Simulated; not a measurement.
Results of a calculation; reference values are marked as such.
The seaborgium ion Sg+, 105 electrons, occupied as [Rn] 5f14 6d3 7s1.5 6f0.5 (fractional occupations, a model configuration).

Level of theory: Dirac Kohn-Sham, PBE, spin-unpolarised, spherical densities, point nucleus; open shells fill j = l - 1/2 first (a radial shooting solver on a logarithmic mesh with Libxc functionals).

Energy parts (Ry):
total: -81655.6066
kinetic: 111705.6160
electron-nucleus: -221644.1318
Hartree: 29542.9064
exchange-correlation: -1259.9971

Orbitals (lengths in bohr, moments of r in powers of bohr):
\begin{tabular}{lrrrr}
orbital & occ. & eigenvalue (Ry) & <1/r> & small-component weight \\ \hline
1s1/2 & 2 & -12197.22 & 165.8 & 1.81e-01 \\
2s1/2 & 2 & -2414.190 & 43.44 & 4.39e-02 \\
2p1/2 & 2 & -2335.223 & 43.14 & 4.41e-02 \\
2p3/2 & 4 & -1747.494 & 26.91 & 3.45e-02 \\
3s1/2 & 2 & -636.4417 & 15.37 & 1.53e-02 \\
3p1/2 & 2 & -601.1847 & 15.21 & 1.53e-02 \\
3p3/2 & 4 & -460.8113 & 10.88 & 1.25e-02 \\
3d3/2 & 4 & -409.4981 & 10.78 & 1.24e-02 \\
3d5/2 & 6 & -384.0155 & 10.07 & 1.17e-02 \\
4s1/2 & 2 & -176.1106 & 6.554 & 5.86e-03 \\
4p1/2 & 2 & -159.7224 & 6.416 & 5.75e-03 \\
4p3/2 & 4 & -120.6327 & 4.943 & 4.66e-03 \\
4d3/2 & 4 & -96.10781 & 4.773 & 4.44e-03 \\
4d5/2 & 6 & -89.47380 & 4.521 & 4.20e-03 \\
4f5/2 & 6 & -57.18702 & 4.297 & 3.85e-03 \\
4f7/2 & 8 & -55.28356 & 4.203 & 3.76e-03 \\
5s1/2 & 2 & -43.30585 & 2.998 & 2.13e-03 \\
5p1/2 & 2 & -36.34838 & 2.875 & 2.01e-03 \\
5p3/2 & 4 & -25.69693 & 2.304 & 1.58e-03 \\
5d3/2 & 4 & -15.85051 & 2.090 & 1.35e-03 \\
5d5/2 & 6 & -14.30974 & 1.986 & 1.26e-03 \\
6s1/2 & 2 & -7.47377 & 1.274 & 5.58e-04 \\
6p1/2 & 2 & -5.24092 & 1.148 & 4.64e-04 \\
6p3/2 & 4 & -3.38751 & 0.9020 & 3.11e-04 \\
5f5/2 & 6 & -3.11514 & 1.541 & 8.00e-04 \\
5f7/2 & 8 & -2.84352 & 1.497 & 7.63e-04 \\
7s1/2 & 1.5 & -1.18712 & 0.4626 & 8.42e-05 \\
6d3/2 & 3 & -1.09414 & 0.6239 & 1.46e-04 \\
6d5/2 & 0 & -0.97483 & 0.5807 & 1.27e-04 \\
7p1/2 & 0 & -0.76127 & 0.3784 & 5.60e-05 \\
7p3/2 & 0 & -0.57507 & 0.3071 & 3.86e-05 \\
7d3/2 & 0 & -0.25277 & 0.1710 & 1.26e-05 \\
7d5/2 & 0 & -0.24432 & 0.1636 & 1.17e-05 \\
6f5/2 & 0.5 & -0.15145 & 0.1186 & 3.42e-06 \\
6f7/2 & 0 & -0.15129 & 0.1182 & 3.43e-06 \\
\end{tabular}

The highest occupied level is 6f5/2 at -2.061 eV. The configuration is held as typed, so some empty levels lie below it. Summed over all electrons, <r^2> = 118.9 bohr^2, which gives a Langevin (diamagnetic) susceptibility term of -94.2 x 10^-6 cm^3/mol.

Timing: the run behind this took 0.25 s of wall time on one thread (processor not recorded).
